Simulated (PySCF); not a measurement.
Isomers of C2H10N2OSi2, one GFN2-xTB conformer each. Single-point energies are computed at PBE0/pcSseg-1 (PySCF, gas phase, no added dispersion term), electronic only.

Problem. Rank them by PBE0/pcSseg-1 energy, lowest first (kJ/mol).
A. `[CH3:1][C:2](=[O:3])[NH:4][SiH2:5][SiH2:6][NH2:7]` with C1–C2–N4–Si5 180°, C2–N4–Si5–Si6 63°, N4–Si5–Si6–N7 -24°, Si5–Si6–N7–H -38° and -176°
B. `[SiH3:1][O:2][SiH:3]1[NH:4][CH2:5][CH2:6][NH:7]1` with Si1–O2–Si3–N4 -74°, O2–Si3–N4–C5 -140°, Si3–N4–C5–C6 36°, N4–C5–C6–N7 -37°, C5–C6–N7–Si3 23°
C. `[NH2:1][Si@@H:2]1[CH2:3][O:4][CH2:5][SiH2:6][NH:7]1` with H–N1–Si2–C3 -55° and 169°, N1–Si2–C3–O4 -154°, Si2–C3–O4–C5 71°, C3–O4–C5–Si6 -75°, O4–C5–Si6–N7 45°
D. `[CH3:1][SiH2:2][NH:3][C:4](=[O:5])[SiH2:6][NH2:7]` with C1–Si2–N3–C4 68°, Si2–N3–C4–O5 -1°, N3–C4–Si6–N7 -165°, C4–Si6–N7–H -20° and -167°

Solution. B (0.0), D (122.4), A (125.6), C (151.1).

As drawn, the lowest has an Si–O bond, which the highest lacks; the highest has an Si–C bond, which the lowest lacks. Neighbours about 10 kJ/mol apart or less (C[SiH2]NC(=O)[SiH2]N and CC(=O)N[SiH2][SiH2]N) can change places with a better method, another conformer or zero-point energy. GFN2-xTB itself gives, in the same order: 0.0, 296.2, 264.8, 284.3. Both levels put the same isomer lowest; measured from each level's own lowest isomer, the values differ by up to 173.8 kJ/mol (C[SiH2]NC(=O)[SiH2]N: 296.2 against 122.4).

Problem. Which frontier levels, dipoles and rotational constants go with these structures?

Solution. 
```json
{"SMILES": "[SiH3]O[SiH]1NCCN1", "HOMO (eV, PBE0/pcSseg-1)": "-6.39", "LUMO (eV)": "0.56", "dipole (D)": "0.72", "A, B, C (MHz)": "4716, 938.0, 870.4"}
{"SMILES": "C[SiH2]NC(=O)[SiH2]N", "HOMO (eV, PBE0/pcSseg-1)": "-7.22", "LUMO (eV)": "-0.26", "dipole (D)": "2.12", "A, B, C (MHz)": "4491, 815.9, 760.0"}
{"SMILES": "CC(=O)N[SiH2][SiH2]N", "HOMO (eV, PBE0/pcSseg-1)": "-7.03", "LUMO (eV)": "-0.29", "dipole (D)": "2.71", "A, B, C (MHz)": "2773, 1181, 929.9"}
{"SMILES": "N[Si@@H]1COC[SiH2]N1", "HOMO (eV, PBE0/pcSseg-1)": "-6.40", "LUMO (eV)": "0.63", "dipole (D)": "2.30", "A, B, C (MHz)": "2700, 1510, 1079"}
```

Timing: 4 timed runs behind this (PBE0/pcSseg-1 NMR shielding; inputs of 17 atoms) took 25 to 66 s of wall time each, on one thread of various Arm Neoverse and Intel Xeon processors. The hosts were shared, so the times are rough.
